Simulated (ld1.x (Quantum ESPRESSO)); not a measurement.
LDA (PZ) TM dataset for Ag, fully relativistic all-electron reference.

Input for ld1.x (Quantum ESPRESSO) 7.5:

```
&input
   title='Ag', zed=47., rel=2, dft='PZ', iswitch=3,
   config='[Kr] 4d10 4f-2 5s1 5p0', rel_dist='average',
   nld=7, rlderiv=4.30, eminld=-3.0, emaxld=5.0, deld=0.02
 /
 &inputp
   pseudotype=2, tm=.true., lloc=-2, rcloc=1.90,
   nlcc=.true., rcore=1.60,
   file_pseudopw='Ag.UPF', file_wfcaegen='ae.wfc', file_wfcncgen='nc.wfc', file_beta='beta', file_chi='chi'
 /
4
5S  1  0   1.00   0.00  2.30  2.30  0.0
5P  2  1   0.00   0.00  3.95  3.95  0.0
4D  3  2  10.00   0.00  1.95  1.95  0.0
4F  4  3  -2.00   0.10  3.50  3.50  0.0
 &test
   configts(1)='4d10 5s1 5p0'
 /
```

Command:

```bash
ld1.x < Ag.in > Ag.out
```

Resulting log (shortened: banner, matrices, multipoles, cross overlaps and the repeated all-electron block are left out):

```
Program LD1 v.7.5
     --------------------------- All-electron run ----------------------------

     Ag
     dirac relativistic calculation

     atomic number is 47.00
     dft =PZ   lsd =0 sic =0 latt =0  beta=0.20 tr2=1.0E-14
     Exchange-correlation= PZ
                           (   1   1   0   0   0   0   0)
     mesh =1237 r(mesh) =  99.46963 a.u. xmin = -7.00 dx = 0.01250
     1 Ry =  13.60569312 eV, c = 137.03599908

     n l j   nl                  e(Ry)          e(Ha)          e(eV)
     Spin orbit split results
     1 0 0.5 1S 1( 2.00)     -1858.3509      -929.1755    -25284.1523
     2 0 0.5 2S 1( 2.00)      -273.6153      -136.8076     -3722.7252
     2 1 0.5 2P 1( 2.00)      -254.4218      -127.2109     -3461.5845
     2 1 1.5 2P 1( 4.00)      -241.5550      -120.7775     -3286.5227
     3 0 0.5 3S 1( 2.00)       -50.1298       -25.0649      -682.0502
     3 1 0.5 3P 1( 2.00)       -42.4857       -21.2428      -578.0473
     3 1 1.5 3P 1( 4.00)       -40.2147       -20.1073      -547.1485
     4 0 0.5 4S 1( 2.00)        -6.9840        -3.4920       -95.0217
     4 1 0.5 4P 1( 2.00)        -4.5714        -2.2857       -62.1969
     4 1 1.5 4P 1( 4.00)        -4.1922        -2.0961       -57.0372
     3 2 1.5 3D 1( 4.00)       -26.6288       -13.3144      -362.3033
     3 2 2.5 3D 1( 6.00)       -26.1710       -13.0855      -356.0740
     4 2 1.5 4D 1( 4.00)        -0.5882        -0.2941        -8.0035
     4 2 2.5 4D 1( 6.00)        -0.5470        -0.2735        -7.4420
     5 0 0.5 5S 1( 1.00)        -0.3470        -0.1735        -4.7208
     5 1 0.5 5P 1( 0.00)        -0.0691        -0.0345        -0.9395
     5 1 1.5 5P 1( 0.00)        -0.0593        -0.0297        -0.8069
     Averaged results
     1 0     1S 1( 2.00)     -1858.3509      -929.1755    -25284.1523
     2 0     2S 1( 2.00)      -273.6153      -136.8076     -3722.7252
     2 1     2P 1( 6.00)      -245.8439      -122.9219     -3344.8766
     3 0     3S 1( 2.00)       -50.1298       -25.0649      -682.0502
     3 1     3P 1( 6.00)       -40.9717       -20.4858      -557.4481
     4 0     4S 1( 2.00)        -6.9840        -3.4920       -95.0217
     4 1     4P 1( 6.00)        -4.3186        -2.1593       -58.7571
     3 2     3D 1(10.00)       -26.3541       -13.1770      -358.5657
     4 2     4D 1(10.00)        -0.5635        -0.2817        -7.6666
     5 0     5S 1( 1.00)        -0.3470        -0.1735        -4.7208
     5 1     5P 1( 0.00)        -0.0626        -0.0313        -0.8511

     final scf error:  1.4E-15 reached in  26 iterations

     Etot =  -10624.672538 Ry,   -5312.336269 Ha, -144556.034079 eV

     Ekin =   11116.258490 Ry,    5558.129245 Ha,  151244.401698 eV
     Encl =  -25776.370444 Ry,  -12888.185222 Ha, -350705.386084 eV
     Eh   =    4324.363335 Ry,    2162.181668 Ha,   58835.960489 eV
     Exc  =    -288.923919 Ry,    -144.461960 Ha,   -3931.010182 eV

     normalization and overlap integrals

     s(1S/1S) =  1.000000  <r> =   0.0311  <r2> =    0.0013  r(max) =   0.0202
     s(2S/2S) =  1.000000  <r> =   0.1347  <r2> =    0.0214  r(max) =   0.1136
     s(2P/2P) =  1.000000  <r> =   0.1142  <r2> =    0.0160  r(max) =   0.0885
     s(2P/2P) =  1.000000  <r> =   0.1192  <r2> =    0.0173  r(max) =   0.0930
     s(3S/3S) =  1.000000  <r> =   0.3690  <r2> =    0.1559  r(max) =   0.3328
     s(3P/3P) =  1.000000  <r> =   0.3605  <r2> =    0.1512  r(max) =   0.3206
     s(3P/3P) =  1.000000  <r> =   0.3714  <r2> =    0.1603  r(max) =   0.3287
     s(4S/4S) =  1.000000  <r> =   0.9112  <r2> =    0.9424  r(max) =   0.8186
     s(4P/4P) =  1.000000  <r> =   0.9785  <r2> =    1.0997  r(max) =   0.8606
     s(4P/4P) =  1.000000  <r> =   1.0109  <r2> =    1.1744  r(max) =   0.8824
     s(3D/3D) =  1.000000  <r> =   0.3440  <r2> =    0.1411  r(max) =   0.2725
     s(3D/3D) =  1.000000  <r> =   0.3475  <r2> =    0.1439  r(max) =   0.2759
     s(4D/4D) =  1.000000  <r> =   1.4058  <r2> =    2.4614  r(max) =   1.0252
     s(4D/4D) =  1.000000  <r> =   1.4328  <r2> =    2.5654  r(max) =   1.0381
     s(5S/5S) =  1.000000  <r> =   3.1082  <r2> =   11.2365  r(max) =   2.4902
     s(5P/5P) =  1.000000  <r> =   4.8200  <r2> =   28.2651  r(max) =   3.5337
     s(5P/5P) =  1.000000  <r> =   5.0738  <r2> =   31.3809  r(max) =   3.7149

     ------------------------ End of All-electron run ------------------------

     --------------------- Generating NC pseudopotential ---------------------

      Generating local potential from pseudized AE potential:
      Matching radius rcloc =   1.9000
      Enforcing V''(0)=0 (lloc=-2)

      Local pseudo, rcloc= 1.915 Estimated cut-off energy=     8.92 Ry

      Computing core charge for nlcc:

       r > 1.61 : true rho core
       r < 1.61 : rho core = a sin(br)/r    a=   2.64  b=   1.70

      Integrated core pseudo-charge :   3.09

     Fully relativistic calculation: |psi|^2

     Wfc 5S LC norm =  0.99996195 SC norm =  0.00003756 missing  0.00000050

     Wfc 5P LC norm =  0.99998535 SC norm =  0.00001461 missing  0.00000005

     Wfc 5P LC norm =  0.99998690 SC norm =  0.00001165 missing  0.00000146

     Wfc 4D LC norm =  0.99979149 SC norm =  0.00020850 missing  0.00000000

     Wfc 4D LC norm =  0.99979774 SC norm =  0.00020222 missing  0.00000004

      Wfc   5S  rcut= 2.282  Using Troullier-Martins method

      Wfc   5P  rcut= 3.954  Using Troullier-Martins method

      Wfc   5P  rcut= 3.954  Using Troullier-Martins method

      Wfc   4D  rcut= 1.964  Using Troullier-Martins method

      Wfc   4D  rcut= 1.964  Using Troullier-Martins method

      Wfc   4F  rcut= 3.490  Using Troullier-Martins method

      Wfc   4F  rcut= 3.490  Using Troullier-Martins method

     ------------------- End of pseudopotential generation -------------------

     Computing logarithmic derivative in   4.28929
     Computing logarithmic derivative in   4.28929
     Computing the partial wave expansion
     R is outside the sphere for l=    0 j= 0.50
     R is outside the sphere for l=    1 j= 0.50
     R is outside the sphere for l=    1 j= 1.50
     R is outside the sphere for l=    2 j= 1.50
     R is outside the sphere for l=    2 j= 2.50
     R is outside the sphere for l=    3 j= 2.50
     R is outside the sphere for l=    3 j= 3.50

     ---------------------- Testing the pseudopotential ----------------------

     Ag
     dirac relativistic calculation

     atomic number is 47.00   valence charge is 11.00
     dft =PZ   lsd =0 sic =0 latt =0  beta=0.20 tr2=1.0E-14
     mesh =1237 r(mesh) =  99.46963 xmin = -7.00 dx = 0.01250

     n l  j  nl             e AE (Ry)       e PS (Ry)    De AE-PS (Ry)
     3 2 1.5 4D   1( 4.00)       -0.58825       -0.58825       -0.00000
     3 2 2.5 4D   1( 6.00)       -0.54698       -0.54698        0.00000
     1 0 0.5 5S   1( 1.00)       -0.34697       -0.34697        0.00000
     2 1 0.5 5P   1( 0.00)       -0.06906       -0.06906       -0.00000
     2 1 1.5 5P   1( 0.00)       -0.05931       -0.05931        0.00000

     eps = 5.2E-15  iter =  9

     Etot =  -10624.672538 Ry,   -5312.336269 Ha, -144556.034079 eV
     Etotps =   -77.345266 Ry,     -38.672633 Ha,   -1052.335954 eV

     Ekin =      63.974135 Ry,      31.987067 Ha,     870.412442 eV
     Encl =    -160.184752 Ry,     -80.092376 Ha,   -2179.424575 eV
     Ehrt =      71.112654 Ry,      35.556327 Ha,     967.536947 eV
     Ecxc =     -16.290537 Ry,      -8.145269 Ha,    -221.644051 eV
     (Ecc =      -2.710149 Ry,      -1.355074 Ha,     -36.873454 eV)
     Epseu=     -35.956766 Ry,     -17.978383 Ha,    -489.216718 eV

     ---------------------- End of pseudopotential test ----------------------
```

Generation and configuration tests took about 1.8 s on one core of a shared server CPU.
